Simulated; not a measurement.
The same path of C2H3OSi (7 atoms, charge 1, multiplicity 1) was run twice with different band settings. The coordinate that changes most is the dihedral H6–C1–Si2–C3.

Level of theory: RKS CAM-B3LYP-D4/6-31G* in the program.

Relaxed end points:

```xyz
7
Properties=species:S:1:pos:R:3
C -0.648 1.055 -0.356
Si 0.567 0.214 0.479
C 0.338 -1.624 0.028
O 0.169 -2.694 -0.264
H -0.755 2.135 -0.282
H -1.368 0.555 -0.998
H 1.697 0.358 1.393
```

```xyz
7
Properties=species:S:1:pos:R:3
C -0.648 1.056 -0.356
Si 0.568 0.214 0.478
C 0.338 -1.625 0.026
O 0.170 -2.696 -0.264
H -1.368 0.558 -1.000
H -0.756 2.135 -0.279
H 1.696 0.358 1.393
```

Common settings: movable images 9; climbing image yes; spring 5.0 eV/Å²; optimiser quadratic models (default); start path through a guess of the saddle point; end points relaxed.

| run | force threshold | iteration limit |
| --- | --- | --- |
| 1 | 0.03 eV/Å | 50 |
| 2 | 0.5 eV/Å | 60 |

**Question.** What does each run give, and how far can it be trusted?

**Answer.** Run 1: converged after 22 iterations, highest image 1.592 eV above the first end. A vibrational analysis at the climbing image gives one clearly imaginary mode, 278i cm⁻¹: a first-order saddle point.
Run 2: converged after 16 iterations, highest image 1.600 eV above the first end. The threshold of 0.5 eV/Å is loose, so the images may lie well off the minimum-energy path. The order of the stationary point at the top wasn't checked.
Limits of this set-up: the dipole of an ion depends on the origin.

Wall-clock times: CAM-B3LYP-D4/6-31G* relaxation (2 runs, 7 atoms), 19 s each; CAM-B3LYP-D4/6-31G* vibrational analysis, 60 s; CAM-B3LYP-D4/6-31G* path search (2 runs, 7 atoms), 5.6 to 7.3 min each. They ran on one thread of Arm Neoverse V2. Each time covers all that its run computed. The hosts were shared, so the times are rough. The program was a development build.
